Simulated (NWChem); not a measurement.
|  | SMILES | formula | geometry optimised at |
|---|---|---|---|
| A | S[Si](S)(Cl)Cl | SiH2S2Cl2 | B3LYP/6-31G* (spherical d) |
| B | [OH][Zr]([OH])([Cl])[Cl] | ZrH2O2Cl2 | PBE0/def2-SVP |
| C | [SiH2](N)[SiH2]N | Si2N2H8 | PBE0/def2-SVP |
| D | [OH][Mo]([Cl])(=[O])=[O] | MoHO3Cl | PBE0/def2-SVP |

Problem. Rank by dipole moment, lowest first, as NWChem gives it at BLYP/def2-SVP; def2 core potentials past Kr. Flexible species stand in one conformer each, which need not be the lowest.

Solution. A (1.67 D), C (2.17 D), D (2.89 D), B (3.90 D)
